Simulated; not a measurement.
Species: Fr3+. Configuration: [Hg] 6p3.75 5f0.25 (fractional occupations, a model configuration). Calculated with a radial shooting solver on a logarithmic mesh with Libxc functionals: Dirac Kohn-Sham, HCTH/407, spin-unpolarised, spherical densities, finite nucleus; open shells fill j = l - 1/2 first; Fermi nuclear charge, rms radius 5.6951 fm.

Unscreened Slater integrals over Kohn-Sham orbitals (eV). Large and small components are both included. Empty in this configuration: 6d3/2.

integral          value
F0(5f5/2,5f5/2)  11.706
F2(5f5/2,5f5/2)  5.5771
F4(5f5/2,5f5/2)  3.5287
F0(5f5/2,6p3/2)  11.488
F2(5f5/2,6p3/2)  5.6582
G2(5f5/2,6p3/2)  4.7129
G4(5f5/2,6p3/2)  3.3027
F0(5f5/2,6p1/2)  12.155
G2(5f5/2,6p1/2)  5.2274
F0(5f5/2,6s1/2)  12.850
G3(5f5/2,6s1/2)  4.5124
F0(5f5/2,6d3/2)  9.3542
F2(5f5/2,6d3/2)  4.1053
G1(5f5/2,6d3/2)  3.8099
G3(5f5/2,6d3/2)  2.5900
F0(6p3/2,6p3/2)  11.471
F2(6p3/2,6p3/2)  6.3093
F0(6p3/2,6p1/2)  12.037
G2(6p3/2,6p1/2)  6.3566
F0(6p3/2,6s1/2)  12.591
G1(6p3/2,6s1/2)  7.6154
F0(6p3/2,6d3/2)  9.4320
F2(6p3/2,6d3/2)  4.6725
G1(6p3/2,6d3/2)  5.2403
G3(6p3/2,6d3/2)  3.3057
F0(6p1/2,6p1/2)  12.742
F0(6p1/2,6s1/2)  13.449
G1(6p1/2,6s1/2)  9.1981
F0(6p1/2,6d3/2)  9.6855
G1(6p1/2,6d3/2)  4.2937
F0(6s1/2,6s1/2)  14.332
F0(6s1/2,6d3/2)  9.9215
G2(6s1/2,6d3/2)  2.5068
F0(6d3/2,6d3/2)  8.3198
F2(6d3/2,6d3/2)  4.5237

Timing: the run behind this took 0.19 s on one thread (processor not recorded).
